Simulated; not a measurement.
The numbers below are computed, except where a source is named.
The table gives one normalised radial function P(r) = r R(r) of Db9+ in [Rn] 5f10 (r in bohr). Level of theory: scalar-relativistic Kohn-Sham, PBE, spin-polarised, spherical densities, finite nucleus; open shells are filled with parallel spins first (spin-orbit coupling, left out, can overturn this in heavy ions); Fermi nuclear charge, rms radius 5.96 fm (estimated from 0.836 A^(1/3) + 0.57 fm) (a radial shooting solver on a logarithmic mesh with Libxc functionals).

r         P
0.002064   0.0000
0.002384   0.0000
0.002775   0.0000
0.003205   0.0000
0.003701   0.0000
0.004309   0.0000
0.004976   0.0000
0.005747   0.0001
0.006637   0.0001
0.007726   0.0002
0.008923   0.0003
0.01031    0.0004
0.012      0.0007
0.01385    0.0012
0.016      0.0020
0.01863    0.0033
0.02151    0.0054
0.02484    0.0088
0.02869    0.0140
0.0334     0.0225
0.03858    0.0349
0.04455    0.0532
0.05186    0.0814
0.0599     0.1191
0.06917    0.1700
0.08053    0.2401
0.093      0.3219
0.1074     0.4158
0.124      0.5143
0.1444     0.6092
0.1668     0.6714
0.1926     0.6848
0.2242     0.6225
0.259      0.4759
0.2991     0.2423
0.3482    -0.0806
0.4021    -0.4232
0.4643    -0.7533
0.5363    -1.0207
0.6243    -1.1908
0.721     -1.2280
0.8327    -1.1542
0.9694    -0.9877
1.119     -0.7846
1.293     -0.5732
1.505     -0.3725
1.738     -0.2227
2.007     -0.1185
2.318     -0.0551
2.699     -0.0206
3.117     -0.0067
3.6       -0.0017
4.191     -0.0003
4.84      0.0000

Which n and l does it have? It may be an empty orbital.

Answer. n = 5, l = 3: the number of nodes gives n - l - 1 = 1, the rise at small r (about r^(l+1), flatter next to the nucleus through relativity) gives l, and the extent must fit the shell. The curve is that of 5f down; the table hardly tells the two spins apart. 5f down: eigenvalue -163.24 eV, 1 radial node at r = 0.336 bohr, <r> = 0.817 bohr, 90 % of the charge inside 1.23 bohr.

Run time: the run behind this took 0.44 s (wall time) on one thread (processor not recorded).
